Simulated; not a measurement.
Consider the substitution at a C–B bond: `C#CBN` + NH₃ → `C#CN` + `BN`.

Calculated with an electronic-structure code (gas phase, PBE0-D4/def2-TZVP geometries, no zero-point term in ΔE). CCSD(T)/CBS is the MP2 limit (def2-TZVPP, def2-QZVPP) plus CCSD(T) − MP2 in def2-TZVPP, frozen cores. This one scheme is used for every species. One conformer a species, not always the lowest.

```
species  HF/def2-QZVPP energy (Eh)
`C#CBN`                 -157.26127
    NH₃                  -56.22439
 `C#CN`                 -131.91323
   `BN`                  -81.53399
```

Problem. Work out ΔE.

Solution. ΔE = (-131.91323) + (-81.53399) − (-157.26127) − (-56.22439) = 0.03844 Eh = +100.9 kJ/mol. CCSD(T)/CBS gives +113.4 kJ/mol.

Largest T1 diagnostic among the species: 0.014.

At CCSD(T), def2-SVP lies −17.4 kJ/mol from the extrapolated value and def2-TZVPP −2.3 kJ/mol. Leaving LDA and LC-ωPBE aside and taking each functional with its dispersion term where it has one, the values, not all of them listed here, spread over 11.9 kJ/mol, from PBE-D4 to B97M-V. LDA lies −8.9 kJ/mol from PBE without D4. In def2-TZVPP, CCSD(T) changes the Hartree–Fock value by +10.7 kJ/mol (the triples alone add +1.7 kJ/mol) and MP2 changes it by +13.1 kJ/mol.

Wall-clock times of runs on species here (4 to 8 atoms): CCSD(T)/def2-SVP single point (4 runs), 0.35 to 2 s each; CCSD(T)/def2-QZVPP single point (3 runs), 10 s to 2.9 min each. They ran on 2 threads of AMD EPYC 7R13 or Arm Neoverse V1 (where recorded). Some hosts were shared, and the program was a development build.
